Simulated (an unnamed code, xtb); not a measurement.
One start, two levels: W(O)F4 (intended: SMILES [O]=[W]([F])([F])([F])[F]), all coordinates scaled by 0.88.

```xyz
6

W      0.0727     0.1151    -0.0167
O      0.8528     1.3495    -0.2020
F     -0.7724    -1.2376     0.1853
F     -1.1771     0.7554     0.8374
F     -0.1885    -0.2344    -1.6023
F      1.2125    -0.7482     0.7983
```
Charge 0, spin multiplicity 1.

With GFN2-xTB in xtb the first stationary point (minimum) lies 86.9 kcal/mol below the start; the intended bonds are there; point group C3v.

Problem. What does PBE0/def2-TZVP with def2 ECPs, restricted in the unnamed code give from the same start?

Solution. The same connectivity: the first stationary point (minimum) lies 198.9 kcal/mol below the start; the intended bonds are there; point group C3v.
Bonds (Å): W1–O2 1.697, W1–F3 1.918, W1–F4 1.825, W1–F5 1.825, W1–F6 1.825; angles (°): O2–W1–F3 180.0, O2–W1–F4 94.5, O2–W1–F5 94.5, O2–W1–F6 94.5, F3–W1–F4 85.5, F3–W1–F5 85.5, F3–W1–F6 85.5, F4–W1–F5 119.4, F4–W1–F6 119.4, F5–W1–F6 119.4. Spin–orbit coupling is left out, which matters for heavy atoms.
PBE0: Another start of this set ends 21.1 kcal/mol lower at this level (same bonds; that end against this one: F–W 1.85 against 1.82/1.92 Å; sorted bond angles differing by up to 75°; C4v). Bonds are judged by distance (1.2 times the sum of covalent radii, 1.32 for bridging hydrogen, 1.5 where pieces are held stiffly; atoms across a flat four-ring of two O, N, S or halogen bridges, and doubly bridged s-block atoms, are not joined).
